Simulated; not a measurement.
The numbers below are computed, except where a source is named.
All-electron atom: Sc II in [Ar] 3d1 4s1.

Level of theory: scalar-relativistic Kohn-Sham, LDA (Slater exchange, Perdew-Wang correlation), spin-polarised, spherical densities, finite nucleus; open shells are filled with parallel spins first; Fermi nuclear charge, rms radius 3.5459 fm (a radial shooting solver on a logarithmic mesh with Libxc functionals).

Energy parts (Ry):
total: -1524.15989
kinetic: 1534.85596
electron-nucleus: -3614.24973
Hartree: 629.14513
exchange-correlation: -73.91125

Orbitals (lengths in bohr, moments of r in powers of bohr):
1s up: occ. 1; eigenvalue (Ry) -322.8242; <1/r> 20.72
1s down: occ. 1; eigenvalue (Ry) -322.8214; <1/r> 20.72
2s up: occ. 1; eigenvalue (Ry) -35.28637; <1/r> 4.283
2s down: occ. 1; eigenvalue (Ry) -35.26538; <1/r> 4.285
2p up: occ. 3; eigenvalue (Ry) -29.04289; <1/r> 4.194
2p down: occ. 3; eigenvalue (Ry) -29.02590; <1/r> 4.196
3s up: occ. 1; eigenvalue (Ry) -4.56730; <1/r> 1.306
3s down: occ. 1; eigenvalue (Ry) -4.50272; <1/r> 1.307
3p up: occ. 3; eigenvalue (Ry) -3.01306; <1/r> 1.175
3p down: occ. 3; eigenvalue (Ry) -2.94658; <1/r> 1.177
3d up: occ. 1; eigenvalue (Ry) -0.78232; <1/r> 0.7989
4s up: occ. 1; eigenvalue (Ry) -0.76464; <1/r> 0.3968
3d down: occ. 0; eigenvalue (Ry) -0.70280; <1/r> 0.8097
4s down: occ. 0; eigenvalue (Ry) -0.66800; <1/r> 0.3864
4p up: occ. 0; eigenvalue (Ry) -0.50125; <1/r> 0.3258
4p down: occ. 0; eigenvalue (Ry) -0.42212; <1/r> 0.3045
5s up: occ. 0; eigenvalue (Ry) -0.22115; <1/r> 0.1744
5s down: occ. 0; eigenvalue (Ry) -0.20361; <1/r> 0.1645
4d up: occ. 0; eigenvalue (Ry) -0.18806; <1/r> 0.2150
4d down: occ. 0; eigenvalue (Ry) -0.16252; <1/r> 0.1826
4f up: occ. 0; eigenvalue (Ry) -0.07417; <1/r> 0.09321
4f down: occ. 0; eigenvalue (Ry) -0.07051; <1/r> 0.08247

The highest occupied level is 4s up at -10.403 eV. The spin density at the nucleus is 3.796 e/bohr^3 (1s 0.034, 2s -0.216, 3s -0.025, 4s 4.003).

Timing: the run behind this took 0.15 s (wall time) on one thread (processor not recorded).
